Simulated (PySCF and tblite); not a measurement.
The numbers below are computed, except where a source is named.
C6H6N2S, numbered as in [NH2:1][C:2](=[S:3])[c:4]1[cH:5][cH:6][cH:7][n:8][cH:9]1.

Search: ETKDG and KDG, MMFF94s, GFN2-xTB, 90 starts; geometries at GFN2-xTB. Free energies are PBE0-D3(BJ)/def2-SVP (IEF-PCM, chloroform) single points with GFN2-xTB rigid-rotor and vibrational terms (modes under about 100 cm⁻¹ blended into free rotors). Symmetry numbers and mirror images are counted. Conformers within 3 kcal/mol (GFN2-xTB free energy) were kept, 10 at most. Run with PySCF (density fitting) and tblite.

Torsions listed: H1–N1–C2–S3, S3–C2–C4–C5. Of a mirror pair one member is shown.

| conformer | shape | symmetry | dipole D |
| --- | --- | --- | --- |
| 1 | 171°, 149° | C1 (pair) | 7.10 |
| 2 | -174°, 27° | C1 (pair) | 3.35 |

Task: Which of these conformers is the most populated at 298.15 K, and with what share?

Result: Conformer 2, about 69 %. The lead over the next is within the error of the method.

Task: Give the DFT energies and free energies relative to the lowest, and all weights.

Result: 
```tsv
conformer	shape	E(DFT) kcal/mol	G(298.15 K) kcal/mol	weight %
1	171°, 149°	0.49	0.47	31.1
2	-174°, 27°	0.00	0.00	68.9
```

Task: How does its share change from 150 K to 400 K?

Result: From 83 % to 64 %; the mixing entropy goes from 2.29 to 2.67 cal/(mol K).

Run time: the calculation behind this (15 atoms in its input) took 77 s (wall time) on one thread of Intel Xeon at 2.6 GHz. The host was shared with other jobs, which can slow a run.
